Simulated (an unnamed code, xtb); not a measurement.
C5H6N2Se: 10 structures ranked

10 gas-phase structures of C5H6N2Se, from a drawn sample of its isomers (lower ones may exist). Each was relaxed with GFN2-xTB; where two conformers were screened, the lower at r2SCAN-D4/def2-SVP is listed:

A. `C/C=C/c1ncn[se]1`, a singlet
B. `C/C=C/c1nnc[se]1`, a singlet
C. `Cc1nnccc1[SeH]`, a singlet
D. `C/N=C/c1cc[se]n1`, a singlet
E. `C/N=C/c1c[se]cn1`, a singlet
F. `c1n[se]nc1C1CC1`, a singlet
G. `C=C(C)c1cn[se]n1`, a singlet
H. `C[Se]c1ncccn1`, a singlet
I. `[H]/N=C\c1[se]cnc1C`, a singlet
J. `C/N=C\c1ncc[se]1`, a singlet

Q: Which do you expect lowest at r2SCAN-D4/def2-SVP, and how would the others follow?

A: Calculated order at r2SCAN-D4/def2-SVP: H (0.0), I (10.4), A (13.8), E (40.4), J (42.3), C (48.0), D (49.1), G (53.1), F (76.7), B (83.7) kJ/mol. Less than 1 kcal/mol parts I and A; E and J; C and D; D and G, so the order within those pairs means little.

Energies above the lowest of each column, in kJ/mol; the last columns are at PBE0-D3(BJ)/def2-SVP geometries and were run for some of them only (a dash: not run or not comparable):

```
structure  GFN2-xTB  HF/STO-3G  r2SCAN-D4/def2-SVP  PBE0-D3(BJ)/def2-SVP  CCSD(T)/def2-SVP + ΔMP2/def2-TZVPP
        H       0.0        0.0                 0.0                   0.0                                 0.0
        I      49.6       79.7                10.4                  56.3                                36.2
        A       3.6       69.1                13.8                  62.2                                37.8
        E      53.3       86.6                40.4                  76.1                                   –
        J      47.7      101.4                42.3                  89.5                                   –
        C      43.0       63.8                48.0                  87.8                                   –
        D      44.8       96.4                49.1                     –                                   –
        G      20.0       96.4                53.1                     –                                   –
        F      11.4       84.9                76.7                     –                                   –
        B      73.3      124.0                83.7                     –                                   –
```

Every level run on H puts it lowest or level with the lowest. Flexible structures stand in one conformer each, not always the lowest. Frequencies (GFN2-xTB) were run for A, H, I alone. ΔMP2 is the change of the MP2 energy from the smaller to the larger basis.

Over these structures GFN2-xTB departs from r2SCAN-D4/def2-SVP by 18.1 kJ/mol on average once a common shift is removed. The r2SCAN-D4/def2-SVP energy: about 2.5 s on a shared host (unnamed code, xtb 6.7.1).

Hardware for the timed runs behind this: 4 threads of Arm Neoverse V1. The machines were shared, and the unnamed code was a development build.
